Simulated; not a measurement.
Consider the ligand exchange at the Si–C bond: `N[SiH]([SiH3])CCl` + `BO` → `BO[SiH](N)[SiH3]` + `CCl`.

Program: an electronic-structure code. Geometries: PBE0-D4/def2-TZVP. ΔE: electronic, gas phase. CCSD(T)/CBS adds triple-zeta CCSD(T) − MP2 to the extrapolated MP2 energy (def2 sets, frozen cores). This one scheme is used for every species. Functionals use def2-TZVPP. B3LYP here is the variant with VWN-RPA as its local correlation; programs differ in this. One conformer a species, not always the lowest.

Is it downhill or uphill in electronic energy at CCSD(T)/CBS, and by how much? (An estimate is asked.)

The calculation gave: Downhill: ΔE = -1.08 eV.

What do these levels give: PBE-D4, r2SCAN-D4, PBE0-D4, B3LYP-D4, ωB97X-V, ωB97M-V, B2PLYP, PBE, B3LYP, SCS-MP2/def2-TZVPP, CCSD(T)/def2-TZVPP, HF/CBS(def2)? (An estimate is asked.)

The calculation gave: PBE-D4 -0.96, r2SCAN-D4 -1.08, PBE0-D4 -1.01, B3LYP-D4 -1.10, ωB97X-V -1.08, ωB97M-V -1.07, B2PLYP -1.13, PBE -0.98, B3LYP -1.13, SCS-MP2/def2-TZVPP -1.12, CCSD(T)/def2-TZVPP -1.08, HF/CBS(def2) -1.31 eV.

Largest T1 diagnostic among the species: 0.014.

From PBE to PBE0 (25 % exact exchange), in def2-TZVPP and without D4, ΔE moves by −0.05 eV. In def2-TZVPP, CCSD(T) changes the Hartree–Fock value by +0.20 eV (the triples alone add +0.03 eV) and MP2 changes it by +0.21 eV.

Wall-clock times of runs on species here (5 to 13 atoms): PBE-D4/def2-TZVPP single point (4 runs), 0.75 to 3.4 s each; CCSD(T)/def2-TZVPP single point (4 runs), 2.5 s to 4.7 min each. They ran on 2 to 4 threads of AMD EPYC 9R45 or Arm Neoverse V1 (where recorded). Some hosts were shared, and the program was a development build.
